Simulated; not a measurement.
Species: InHF2, charge 0, singlet. InHF2 (SMILES [InH]([F])[F]).
B3LYP-D3(BJ)/def2-TZVP minimum from the program:
```
In
F 1 1.9484
F 1 1.9484 2 106.84
H 1 1.6859 2 126.58 3 -180.00
```

Total energies in hartree. Open shells are spin-unrestricted; no spin-orbit coupling. Correlated methods leave the cores frozen (noble-gas shells, and filled d and f shells in the p block). Past Kr the def2 sets carry scalar-relativistic core potentials. Where a partner has so few electrons that a lower coupled-cluster level is exact, that level stands in. Spin-orbit terms, left out, reach several kcal/mol for Br and I, and more for heavier atoms.

```tsv
species	HF/def2-TZVPP	CCSD(T)/def2-TZVPP	HF/def2-QZVPP	CCSD(T)/def2-QZVPP	CCSDT(Q)/def2-TZVPP
1: InHF2 (SMILES [F][InH][F])	-388.80838	-389.41363	-388.82047	-389.48004	-389.41475
2: In (doublet)	-189.21003	-189.25218	-189.21066	-189.25402	-189.25243
3: H (doublet)	-0.49981	-0.49981	-0.49998	-0.49998	-0.49981
4: F (doublet)	-99.41180	-99.62506	-99.41589	-99.65118	-99.62536
```

Task: Work out the atomisation energy (electronic, to ground-state atoms) in kJ/mol: take Hartree-Fock from def2-QZVPP, extrapolate the CCSD(T) correlation energy as X^-3 (X = 3, 4), and add CCSDT(Q) - CCSD(T) in def2-TZVPP. 1 hartree = 2625.5 kJ/mol.

Result: 
Species 1: correlation (64·(-0.65957) - 27·(-0.60525))/37 = -0.69921; step -0.00112; E1 = -388.82047 + (-0.69921) + (-0.00112) = -389.52080
Species 2: correlation (64·(-0.04336) - 27·(-0.04215))/37 = -0.04424; step -0.00025; E2 = -189.21066 + (-0.04424) + (-0.00025) = -189.25515
Species 3: correlation (64·(0.00000) - 27·(0.00000))/37 = 0.00000; step +0.00000; E3 = -0.49998 + (0.00000) + (+0.00000) = -0.49998
Species 4: correlation (64·(-0.23529) - 27·(-0.21326))/37 = -0.25137; step -0.00030; E4 = -99.41589 + (-0.25137) + (-0.00030) = -99.66756
-1·E1 +1·E2 +1·E3 +2·E4 = 0.43055 hartree = 1130.4 kJ/mol.
